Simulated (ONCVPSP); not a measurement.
**Hardness and transferability of assorted potentials**

Generated with ld1.x 7.5 (TM, RRKJ, ultrasoft, PAW), atompaw 4.2 or ONCVPSP 4.0.1. The cutoff is in Ry: for ld1.x and atompaw files where the sum of valence levels is converged to 10 mRy in a Bessel basis, for ONCV files where the hardest occupied wave has 1 mHa per electron of residual kinetic energy. The error is the largest all-electron minus pseudo excitation energy over each file’s own four to seven test configurations (ionisations up to +4, promotions, holes and added fractions of an electron), all of which were solved. The labels leave out finer settings (local radius, basis sizes, second energies), which also bear on the numbers. Spin-polarised tests are not counted. The rows are a selection from randomly drawn settings: files with unsolved tests, undetermined cutoffs or missed reference levels are left out.

A true bound ghost makes a file unfit for plane-wave use even where its test errors are small: the radial tests pick states by their node count and pass the ghost by.

| element | potential | cutoff (Ry) | largest error (meV) | bound ghosts |
| --- | --- | --- | --- | --- |
| Be | ONCV, PBEsol, scalar-relativistic, rc 2.00/3.50/2.65 (spd), local smoothed, core correction yes, reference 2s1 2p1, qcut 2.7/4.8/4.2, projectors 1/2/2 | 11 | +37 | none |
| P | ONCV, PBE, scalar-relativistic, rc 1.00/0.75/1.00 (spd), local smoothed, core correction yes, reference 2s2 2p6 3s2 3p3, qcut 14.8/21.3/9.3, projectors 2/2/2 | 318 | +8.1 | none |
| Mn | ONCV, LDA (Perdew-Wang 92), fully relativistic, rc 1.70/1.30/1.00 (spd), local d, core correction no, reference 3s2 3p6 3d5 4s2, qcut 9.2/12.8/8.5, projectors 2/2/0 | 468 | -18 | none |
| Sr | ONCV, PBE, scalar-relativistic, rc 3.16/2.18/2.56 (spd), local smoothed, core correction yes, reference 4p6 5s1.75, qcut 2.1/6.6/4, projectors 1/2/2 | 24 | +37 | none |
| In | ONCV, PBE, scalar-relativistic, rc 1.35/1.30/1.50 (spd), local smoothed, core correction yes, reference 4s2 4p6 4d10 5s1.75 5p1.25, qcut 7.4/9/10.4, projectors 2/2/2 | 77 | -4.7 | none |
| Sn | ONCV, PBE, non-relativistic, rc 1.45/1.40/1.35 (spd), local smoothed, core correction no, reference 4s2 4p6 4d10 5s2 5p2, qcut 7/10.4/12.8, projectors 3/2/2 | 91 | -268 | none |

(1) Fill in the row for Sm: ONCV, LDA (Perdew-Wang 92), scalar-relativistic, rc 2.40/1.65/2.30 (spd), local smoothed, core correction yes, reference 5s2 5p6 5d1 6s2, qcut 4.3/4.3/3.5, projectors 3/1/3.

(2) Fill in the row for Pa: ONCV, PBEsol, scalar-relativistic, rc 2.45/2.75/1.55/2.10 (spdf), local smoothed, core correction no, reference 5d10 5f2 6s2 6p6 6d1, qcut 4.3/5.9/10.9/8, projectors 2/1/2/2.

(3) Fill in the row for Se: ONCV, PBE, scalar-relativistic, rc 1.45/1.85 (sp), local smoothed, core correction yes, reference 4s2 4p3.5, qcut 4.4/3.6, projectors 2/2.

## Answers

(1) cutoff 117 Ry, largest error -299 meV, bound ghosts: s, d, p.

(2) cutoff 82 Ry, largest error +280 meV, bound ghosts: none.

(3) cutoff 32 Ry, largest error -47 meV, bound ghosts: none.

Timing: 9 timed runs behind this took 3.5 to 8 s of wall time each (median 4.9 s), on one thread (processor not recorded).
